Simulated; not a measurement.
`Cc1csc(-c2sc(-c3sc(-c4sc(-c5sc(-c6sc(-c7sc(-c8sc(-c9sc(-c%10sccc%10C)cc9C)cc8C)cc7C)cc6C)cc5C)cc4C)cc3C)cc2C)c1` with charge +1. Total charge 1; doublet. Geometry PBE-D4/def2-SVP, that of the neutral singlet; atoms count from 1.

Cartesian coordinates in Å:
```
C 17.173 2.027 -4.637
C 15.785 2.110 -4.066
C 15.482 2.584 -2.799
S 13.784 2.546 -2.465
C 13.429 1.854 -4.040
C 12.064 1.543 -4.407
S 10.894 1.192 -3.153
C 9.593 0.989 -4.313
C 8.246 0.659 -3.923
S 7.084 0.285 -5.182
C 5.790 0.027 -4.026
C 4.454 -0.337 -4.420
S 3.234 -0.533 -3.172
C 1.991 -0.940 -4.339
C 0.647 -1.218 -3.900
S 0.087 -0.586 -2.361
C -1.493 -1.323 -2.546
C -2.502 -1.143 -1.532
S -2.406 0.239 -0.459
C -3.848 -0.242 0.418
C -4.382 0.518 1.519
S -5.879 -0.020 2.262
C -5.869 1.295 3.421
C -6.920 1.403 4.402
S -7.848 -0.021 4.838
C -8.846 0.880 5.964
C -9.880 0.211 6.715
S -9.776 -1.520 6.967
C -11.288 -1.563 7.854
C -11.843 -2.784 8.390
S -13.345 -2.699 9.297
C -13.351 -4.404 9.573
C -12.254 -5.013 9.000
C -11.380 -4.108 8.321
C -10.122 -4.545 7.626
C -11.811 -0.271 7.944
C -11.038 0.737 7.311
C -11.443 2.182 7.267
C -8.454 2.220 5.975
C -7.376 2.532 5.103
C -6.816 3.917 4.949
C -4.756 2.109 3.203
C -3.911 1.689 2.141
C -2.659 2.421 1.752
C -4.360 -1.419 -0.137
C -3.621 -1.939 -1.230
C -3.987 -3.208 -1.945
C -1.550 -2.024 -3.753
C -0.358 -1.976 -4.525
C -0.203 -2.677 -5.844
C 2.531 -0.934 -5.626
C 3.909 -0.597 -5.691
C 4.673 -0.521 -6.982
C 6.277 0.224 -2.731
C 7.648 0.575 -2.651
C 8.360 0.823 -1.352
C 10.090 1.174 -5.606
C 11.473 1.487 -5.679
C 12.194 1.759 -6.968
C 14.608 1.694 -4.766
H 17.933 2.373 -3.910
H 17.270 2.649 -5.552
H 17.429 0.986 -4.926
H 16.179 2.962 -2.040
H -14.167 -4.862 10.146
H -12.066 -6.094 9.059
H -9.219 -4.065 8.059
H -10.132 -4.286 6.546
H -9.991 -5.641 7.707
H -12.761 -0.057 8.455
H -12.517 2.298 7.511
H -11.266 2.624 6.265
H -10.872 2.795 7.998
H -8.919 2.970 6.626
H -6.610 4.157 3.886
H -5.860 4.042 5.502
H -7.523 4.673 5.344
H -4.523 2.979 3.828
H -2.490 3.289 2.417
H -1.762 1.768 1.812
H -2.707 2.800 0.709
H -5.263 -1.908 0.257
H -4.687 -3.814 -1.337
H -3.092 -3.825 -2.162
H -4.487 -3.005 -2.917
H -2.453 -2.544 -4.096
H -0.979 -3.458 -5.968
H 0.791 -3.159 -5.935
H -0.304 -1.976 -6.700
H 1.932 -1.129 -6.524
H 4.022 -0.783 -7.838
H 5.540 -1.215 -6.992
H 5.079 0.497 -7.164
H 5.641 0.112 -1.841
H 7.653 0.774 -0.502
H 9.158 0.072 -1.170
H 8.850 1.819 -1.332
H 9.448 1.105 -6.496
H 11.478 2.022 -7.772
H 12.918 2.591 -6.860
H 12.767 0.872 -7.316
H 14.634 1.245 -5.767
```

Single mean-field runs in def2-SVP are fitted with def2-universal-jkfit.

Q: Estimate the Mulliken populations of the heavy atoms from the PBE0/def2-SVP orbitals of the program.

A: 
```tsv
atom	charge (e)	spin (α − β)
C1	0.01	0.00
C2	-0.12	-0.02
C3	-0.11	0.05
S4	0.12	0.00
C5	-0.15	-0.02
C6	-0.08	0.09
S7	0.14	-0.01
C8	-0.10	-0.01
C9	-0.05	0.09
S10	0.12	-0.02
C11	-0.08	0.01
C12	-0.07	0.07
S13	0.15	-0.02
C14	-0.09	0.02
C15	-0.09	0.06
S16	0.16	-0.02
C17	-0.10	0.03
C18	-0.09	0.06
S19	0.13	-0.02
C20	-0.08	0.04
C21	-0.08	0.04
S22	0.15	-0.02
C23	-0.09	0.05
C24	-0.10	0.02
S25	0.15	-0.01
C26	-0.09	0.05
C27	-0.10	0.01
S28	0.12	-0.01
C29	-0.07	0.05
C30	-0.11	-0.01
S31	0.12	0.00
C32	-0.08	0.04
C33	-0.02	-0.02
C34	-0.11	0.03
C35	0.00	0.00
C36	-0.05	-0.01
C37	-0.08	0.04
C38	0.00	0.00
C39	-0.03	0.00
C40	-0.09	0.04
C41	0.00	0.00
C42	-0.02	0.02
C43	-0.12	0.03
C44	0.01	0.00
C45	-0.04	0.03
C46	-0.08	0.02
C47	0.00	0.00
C48	-0.02	0.03
C49	-0.09	0.02
C50	0.00	0.00
C51	-0.01	0.04
C52	-0.12	0.01
C53	0.01	0.00
C54	-0.03	0.06
C55	-0.11	-0.01
C56	0.01	0.00
C57	-0.03	0.06
C58	-0.09	-0.02
C59	0.01	0.00
C60	0.02	0.04
```
Mulliken values depend strongly on the basis.

Q: Where does the spin sit?

A: Summed by element: C 1.12, S -0.12, H 0.01, of 1 unpaired in all. Largest on single atoms: C9 0.09, C6 0.09, C12 0.07.

Q: And the Mayer bond orders between heavy atoms (over 0.3, the first 40 of 69)?

A: C1–C2 1.07 (1.50 Å); C2–C3 1.55 (1.39 Å); C2–C60 1.27 (1.43 Å); C3–S4 1.15 (1.73 Å); S4–C5 1.14 (1.76 Å); C5–C6 1.15 (1.45 Å); C5–C60 1.47 (1.39 Å); C6–S7 1.13 (1.75 Å); C6–C58 1.46 (1.40 Å); S7–C8 1.10 (1.75 Å); C8–C9 1.22 (1.44 Å); C8–C57 1.41 (1.40 Å); C9–S10 1.12 (1.75 Å); C9–C55 1.40 (1.41 Å); S10–C11 1.11 (1.75 Å); C11–C12 1.23 (1.44 Å); C11–C54 1.39 (1.40 Å); C12–S13 1.12 (1.76 Å); C12–C52 1.41 (1.41 Å); S13–C14 1.12 (1.75 Å); C14–C15 1.19 (1.44 Å); C14–C51 1.41 (1.40 Å); C15–S16 1.11 (1.75 Å); C15–C49 1.43 (1.41 Å); S16–C17 1.12 (1.75 Å); C17–C18 1.19 (1.44 Å); C17–C48 1.41 (1.40 Å); C18–S19 1.11 (1.75 Å); C18–C46 1.42 (1.41 Å); S19–C20 1.11 (1.75 Å); C20–C21 1.23 (1.44 Å); C20–C45 1.39 (1.40 Å); C21–S22 1.11 (1.76 Å); C21–C43 1.41 (1.41 Å); S22–C23 1.12 (1.75 Å); C23–C24 1.19 (1.44 Å); C23–C42 1.41 (1.40 Å); C24–S25 1.10 (1.75 Å); C24–C40 1.44 (1.41 Å); S25–C26 1.12 (1.75 Å).
